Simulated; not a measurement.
Relative stability

The two ends of one reaction step of CH7AlO2, closed shell (PBE0-D4/def2-TZVP).

A:

| atom | x (Å) | y (Å) | z (Å) |
| --- | --- | --- | --- |
| Al1 | -0.5122 | 0.1941 | 0.2078 |
| H2 | 0.5984 | 0.5160 | -2.0654 |
| C3 | 0.9084 | -0.8916 | 0.9588 |
| O4 | -1.7824 | -0.4204 | -0.7446 |
| H5 | 0.9693 | 1.0470 | -1.6863 |
| O6 | -0.5902 | 1.8397 | 0.6146 |
| H7 | 1.7700 | -0.2762 | 1.2298 |
| H8 | 0.5769 | -1.4021 | 1.8683 |
| H9 | 1.2481 | -1.6634 | 0.2627 |
| H10 | -1.8835 | -1.3449 | -0.9608 |
| H11 | -1.3027 | 2.4020 | 0.3150 |

B:

```xyz
11
angstrom
Al 0.0918 -0.0897 -0.5796
H 0.8893 0.2879 -1.9140
C 0.9889 -1.0287 0.8821
O -1.6347 -0.2813 -0.7600
H -0.0819 2.4519 -0.5963
O -0.3611 1.7707 0.0251
H 1.9726 -0.5963 1.0924
H 0.4124 -1.0024 1.8122
H 1.1580 -2.0831 0.6377
H -2.1145 -1.0679 -0.5123
H -1.3207 1.6391 -0.0873
```

Basis: def2-TZVPP; cores frozen in the correlated methods. B3LYP uses VWN-RPA correlation.

Question: Which structure is lower at CCSD(T), and by how much? (An estimate is asked for; the value comes from the calculation.)

Answer: Computed: A, by 0.434 eV (electronic energy, against the other). By their contacts, A is a complex of CH₅AlO₂ ([CH3][Al]([OH])[OH]) + H₂ and B is CH₇AlO₂ ([CH3][AlH]([OH])[OH2]).

All methods give the same order:

| method | E(B) − E(A) (eV) |
| --- | --- |
| SPW92 | 0.227 |
| PBE-D4 | 0.432 |
| BLYP-D4 | 0.558 |
| r2SCAN-D4 | 0.454 |
| B97M-V | 0.318 |
| PBE0-D4 | 0.373 |
| B3LYP-D4 | 0.492 |
| r2SCAN0-D4 | 0.404 |
| BHLYP-D4 | 0.425 |
| CAM-B3LYP-D4 | 0.434 |
| wB97X-V | 0.412 |
| wB97M-V | 0.426 |
| B2PLYP | 0.492 |
| PBE-QIDH | 0.384 |
| RPA on PBE | 0.433 |
| HF | 0.422 |
| MP2 | 0.500 |
| CCSD | 0.426 |
| CCSD(T) | 0.434 |

The T1 diagnostic stays at or below 0.012.

Labels in which every atom is bracketed show which atoms are joined, not bond orders.

For scale, one of the runs: CCSD(T)/def2-TZVPP, 233 basis functions, launched by `dft run in.yaml --threads 4 --pin off --events-out ev --progress --plain --max-ram 9574MiB`. The run took 89 s on 4 CPU threads of an Arm Neoverse V1 (shared host), with 4.2 GiB of host memory at its peak.
